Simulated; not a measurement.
The numbers below are computed, except where a source is named.
Species: Pa4+. Configuration: [Rn] 5f1.

Code: a radial shooting solver on a logarithmic mesh with Libxc functionals. Model: Dirac Kohn-Sham, PBE, spin-unpolarised, spherical densities, point nucleus; open shells fill j = l - 1/2 first.

Energy parts (hartree):
| part | energy |
|---|---|
| total | -27299.5604 |
| kinetic | 33307.8854 |
| electron-nucleus | -70221.3417 |
| Hartree | 10081.8396 |
| exchange-correlation | -467.9437 |

Orbitals (lengths in bohr, moments of r in powers of bohr):
| orbital | occ. | eigenvalue (hartree) | <r> |
|---|---|---|---|
| 1s1/2 | 2 | -4146.483 | 0.01386 |
| 2s1/2 | 2 | -772.2652 | 0.05744 |
| 2p1/2 | 2 | -744.2511 | 0.04660 |
| 2p3/2 | 4 | -610.9413 | 0.05670 |
| 3s1/2 | 2 | -195.2213 | 0.1495 |
| 3p1/2 | 2 | -182.5382 | 0.1406 |
| 3p3/2 | 4 | -151.9110 | 0.1588 |
| 3d3/2 | 4 | -131.8311 | 0.1370 |
| 3d5/2 | 6 | -125.5855 | 0.1424 |
| 4s1/2 | 2 | -50.40291 | 0.3256 |
| 4p1/2 | 2 | -44.71666 | 0.3242 |
| 4p3/2 | 4 | -36.77693 | 0.3605 |
| 4d3/2 | 4 | -27.72152 | 0.3579 |
| 4d5/2 | 6 | -26.25784 | 0.3688 |
| 4f5/2 | 6 | -14.37092 | 0.3596 |
| 4f7/2 | 8 | -13.99357 | 0.3651 |
| 5s1/2 | 2 | -12.16955 | 0.6822 |
| 5p1/2 | 2 | -9.98602 | 0.7110 |
| 5p3/2 | 4 | -8.13486 | 0.7897 |
| 5d3/2 | 4 | -4.94359 | 0.8879 |
| 5d5/2 | 6 | -4.66901 | 0.9156 |
| 5f5/2 | 1 | -1.40218 | 1.378 |
| 5f7/2 | 0 | -1.37094 | 1.404 |
| 6s1/2 | 2 | -2.97597 | 1.481 |
| 6p1/2 | 2 | -2.32708 | 1.633 |
| 6p3/2 | 4 | -1.99126 | 1.823 |
| 6d3/2 | 0 | -1.19895 | 2.356 |
| 6d5/2 | 0 | -1.16294 | 2.423 |
| 7s1/2 | 0 | -1.09402 | 3.102 |

The highest occupied level is 5f5/2 at -38.155 eV. The density falls to 0.001 e/bohr^3 at r = 3.47 bohr. For comparison, the ionisation energy in NIST's Atomic Spectra Database is 44.3 eV (theoretical). In exact Kohn-Sham theory the highest level is minus the ionisation energy, but local and semilocal functionals leave it too shallow, through self-interaction and a potential that decays too fast; potentials with the right tail come closer. Summed over all electrons, <r^2> = 47.42 bohr^2, which gives a Langevin (diamagnetic) susceptibility term of -37.6 x 10^-6 cm^3/mol.

Beside tabulated values, note that spin-unpolarised runs miss the spin-polarisation part of the exchange energy of open shells.

The calculation behind this took 0.24 s of wall time on one thread (processor not recorded).
